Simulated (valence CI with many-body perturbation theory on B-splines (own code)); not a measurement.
# At LIII: electric-dipole lines

Level of theory: relativistic CI+MBPT: five valence electrons over a frozen Dirac-Fock core [Ar] 3d10, a basis of 9 s, 9 p, 8 d, 6 f, 3 g, 1 h functions for each j, with the one-electron correlation potential Σ1, the two-electron term Σ2, the three-electron term Σ3, Breit, model QED; selected CI, second order for the rest (own B-spline code, finite nucleus).

The last digits are not significant, and no measured levels were compared; by estimate large intervals hold to a few tenths of a per cent, small ones and those within an open d or f shell to about a per cent. Among the levels kept, up to 340 cm⁻¹ of a level comes from second order outside the variational space, and about a tenth of that is noise between levels of different J, which matters for small intervals.

Lines 101 to 150 of 207 in falling wavelength, among levels below 44.980 Ry, chosen from the strongest by gf and those to the six lowest levels. Wavelengths and rates use the calculated energies. Electric multipoles are in the length gauge, E1 and E2 with the static RPA response of the core. Weak lines are less certain than strong ones. Lines between different terms over intervals too small for the method are left out, as are lines whose strength nearly cancels. The highest levels of a list are the least certain.

Levels are named by their leading jj configuration (3d3/2^4 stands for four electrons in 3d with j = 3/2), which in mixed levels can hold well under half, so a name can repeat and another be missing. Letters in brackets count levels of one name in rising energy.

```
λ vac (Å)                               Upper                               Lower   A (s⁻¹)  log gf  Branch %
    59.61  (4s 4p1/2^2 4p3/2 4d3/2) J=3/2 [b]          (4s 4p1/2^2 4p3/2^2) J=5/2  1.36e+10   -1.54       1.6
    59.25                (4s^2 4p3/2^3) J=3/2          (4s^2 4p1/2^2 4d3/2) J=3/2  1.07e+07   -4.65       5.4
    58.78  (4s^2 4p1/2 4p3/2 4d3/2) J=5/2 [b]          (4s^2 4p1/2 4p3/2^2) J=5/2  4.51e+09   -1.85       0.1
    58.18  (4s^2 4p1/2 4p3/2 4d3/2) J=3/2 [b]          (4s^2 4p1/2 4p3/2^2) J=5/2  3.38e+09   -2.16       0.1
    57.88          (4s^2 4p1/2^2 4f5/2) J=5/2          (4s^2 4p1/2^2 4d5/2) J=5/2  1.35e+10   -1.39       4.0
    57.23  (4s 4p1/2^2 4p3/2 4d3/2) J=5/2 [b]          (4s 4p1/2^2 4p3/2^2) J=5/2  6.51e+09   -1.72       0.3
    57.00  (4s^2 4p1/2 4p3/2 4d3/2) J=5/2 [b]          (4s^2 4p1/2 4p3/2^2) J=3/2  6.41e+05   -5.73       0.0
    56.47          (4s^2 4p1/2 4d3/2^2) J=1/2  (4s^2 4p1/2 4p3/2 4d3/2) J=3/2 [a]  2.16e+10   -1.69       0.6
    56.44  (4s^2 4p1/2 4p3/2 4d3/2) J=3/2 [b]          (4s^2 4p1/2 4p3/2^2) J=3/2  7.93e+08   -2.82       0.0
    56.15  (4s^2 4p1/2 4p3/2 4d3/2) J=1/2 [b]          (4s^2 4p1/2 4p3/2^2) J=3/2  2.43e+10   -1.64       0.6
    55.17          (4s^2 4p1/2 4d3/2^2) J=3/2  (4s^2 4p1/2 4p3/2 4d3/2) J=1/2 [a]  8.94e+09   -1.79       0.1
    54.59  (4s^2 4p1/2 4p3/2 4d5/2) J=3/2 [a]          (4s^2 4p1/2 4p3/2^2) J=1/2  2.81e+09   -2.30       0.9
    54.34  (4s^2 4p1/2 4p3/2 4d5/2) J=7/2 [a]          (4s^2 4p1/2 4p3/2^2) J=5/2  1.36e+09   -2.32      97.1
    54.08          (4s^2 4p1/2^2 4f7/2) J=7/2          (4s^2 4p1/2^2 4d5/2) J=5/2  2.48e+11   -0.06      99.8
    53.99  (4s 4p1/2^2 4p3/2 4d5/2) J=3/2 [a]          (4s 4p1/2^2 4p3/2^2) J=3/2  1.38e+11   -0.62      29.3
    53.53  (4s 4p1/2^2 4p3/2 4d5/2) J=3/2 [a]          (4s 4p1/2^2 4p3/2^2) J=1/2  3.95e+10   -1.17       8.4
    52.64  (4s^2 4p1/2 4p3/2 4d5/2) J=3/2 [a]          (4s^2 4p1/2 4p3/2^2) J=5/2  3.11e+10   -1.29      10.4
    52.08  (4s^2 4p1/2 4p3/2 4d5/2) J=5/2 [a]          (4s^2 4p1/2 4p3/2^2) J=5/2  1.95e+11   -0.32      64.5
    51.21  (4s^2 4p1/2 4p3/2 4d5/2) J=3/2 [a]          (4s^2 4p1/2 4p3/2^2) J=3/2  2.63e+11   -0.38      88.6
    51.06  (4s 4p1/2^2 4p3/2 4d5/2) J=5/2 [a]          (4s 4p1/2^2 4p3/2^2) J=5/2  3.05e+11   -0.15      51.8
    51.02      (4s 4p1/2^2 4p3/2 4d5/2) J=1/2          (4s 4p1/2^2 4p3/2^2) J=3/2  4.94e+10   -1.41       7.7
    50.73          (4s^2 4p1/2^2 4d5/2) J=5/2          (4s^2 4p1/2^2 4p3/2) J=3/2  4.26e+11   -0.01     100.0
    50.68  (4s^2 4p1/2 4p3/2 4d5/2) J=5/2 [a]          (4s^2 4p1/2 4p3/2^2) J=3/2  7.47e+10   -0.76      24.8
    50.61      (4s 4p1/2^2 4p3/2 4d5/2) J=1/2          (4s 4p1/2^2 4p3/2^2) J=1/2  5.38e+11   -0.38      83.5
    50.35  (4s 4p1/2^2 4p3/2 4d5/2) J=3/2 [b]          (4s 4p1/2^2 4p3/2^2) J=3/2  6.66e+10   -0.99       4.5
    50.17  (4s^2 4p1/2 4p3/2 4d5/2) J=3/2 [b]          (4s^2 4p1/2 4p3/2^2) J=1/2  4.84e+11   -0.14      77.9
    49.95  (4s 4p1/2^2 4p3/2 4d5/2) J=3/2 [b]          (4s 4p1/2^2 4p3/2^2) J=1/2  4.07e+11   -0.22      27.2
    49.80      (4s^2 4p1/2 4p3/2 4d5/2) J=1/2          (4s^2 4p1/2 4p3/2^2) J=1/2  6.69e+11   -0.30      83.3
    49.76  (4s 4p1/2^2 4p3/2 4d5/2) J=5/2 [b]          (4s 4p1/2^2 4p3/2^2) J=3/2  8.35e+11    0.27      46.9
    49.66  (4s 4p1/2^2 4p3/2 4d5/2) J=7/2 [a]          (4s 4p1/2^2 4p3/2^2) J=5/2  4.94e+11    0.16      81.3
    49.59  (4s 4p1/2^2 4p3/2 4d5/2) J=3/2 [a]          (4s 4p1/2^2 4p3/2^2) J=5/2  7.87e+10   -0.94      16.7
    49.30  (4s^2 4p1/2 4p3/2 4d5/2) J=5/2 [b]          (4s^2 4p1/2 4p3/2^2) J=5/2  1.76e+11   -0.42      13.3
    49.12  (4s^2 4p1/2 4p3/2 4d5/2) J=7/2 [b]          (4s^2 4p1/2 4p3/2^2) J=5/2  9.05e+11    0.42     100.0
    48.52  (4s^2 4p1/2 4p3/2 4d5/2) J=3/2 [b]          (4s^2 4p1/2 4p3/2^2) J=5/2  1.04e+11   -0.83      16.8
    48.05  (4s^2 4p1/2 4p3/2 4d5/2) J=5/2 [b]          (4s^2 4p1/2 4p3/2^2) J=3/2  1.10e+12    0.36      83.8
    48.04  (4s 4p1/2^2 4p3/2 4d5/2) J=7/2 [b]          (4s 4p1/2^2 4p3/2^2) J=5/2  3.98e+11    0.04      27.6
    47.30  (4s^2 4p1/2 4p3/2 4d5/2) J=3/2 [b]          (4s^2 4p1/2 4p3/2^2) J=3/2  7.52e+08   -3.00       0.1
    46.97      (4s^2 4p1/2 4p3/2 4d5/2) J=1/2          (4s^2 4p1/2 4p3/2^2) J=3/2  1.16e+11   -1.12      14.4
    46.85          (4s^2 4p1/2^2 4f5/2) J=5/2          (4s^2 4p1/2^2 4d3/2) J=3/2  3.19e+11   -0.20      95.8
    46.51  (4s 4p1/2^2 4p3/2 4d5/2) J=3/2 [b]          (4s 4p1/2^2 4p3/2^2) J=5/2  4.30e+10   -1.25       2.9
    46.24  (4s 4p1/2^2 4p3/2 4d3/2) J=5/2 [a]          (4s^2 4p1/2^2 4d5/2) J=5/2  1.63e+08   -3.50       0.2
    46.10  (4s 4p1/2^2 4p3/2 4d3/2) J=3/2 [a]          (4s^2 4p1/2^2 4d5/2) J=5/2  2.60e+08   -3.48       0.2
    46.01  (4s 4p1/2^2 4p3/2 4d5/2) J=5/2 [b]          (4s 4p1/2^2 4p3/2^2) J=5/2  5.75e+10   -0.96       3.2
    45.14      (4s 4p1/2^2 4p3/2 4d3/2) J=7/2          (4s^2 4p1/2^2 4d5/2) J=5/2  3.87e+10   -1.02      52.0
    43.44  (4s 4p1/2^2 4p3/2 4d3/2) J=3/2 [b]          (4s^2 4p1/2^2 4d5/2) J=5/2  6.66e+09   -2.12       0.8
    42.16  (4s 4p1/2^2 4p3/2 4d3/2) J=5/2 [b]          (4s^2 4p1/2^2 4d5/2) J=5/2  3.50e+09   -2.25       0.2
    39.51        (4s 4p1/2 4p3/2^3) J=3/2 [a]          (4s^2 4p1/2 4p3/2^2) J=1/2  2.75e+10   -1.59       2.2
    38.91  (4s 4p1/2^2 4p3/2 4d3/2) J=5/2 [a]          (4s^2 4p1/2^2 4d3/2) J=3/2  7.70e+09   -1.98      11.4
    38.82  (4s 4p1/2^2 4p3/2 4d3/2) J=3/2 [a]          (4s^2 4p1/2^2 4d3/2) J=3/2  3.83e+10   -1.46      30.3
    38.79  (4s 4p1/2^2 4p3/2 4d3/2) J=1/2 [a]          (4s^2 4p1/2^2 4d3/2) J=3/2  1.59e+09   -3.14       2.8
```

(1) How does gf follow from A for the line at 50.68 Å?

Answers

(1) gf = 1.4992 × (2J+1)_upper × A / σ², with σ = 1973326 cm⁻¹ and 2J+1 = 6: gf = 0.173.

Time and hardware: the calculation behind this needed 4 min of wall time on one thread of Arm Neoverse V1. The host was shared with other jobs, which can slow a run.
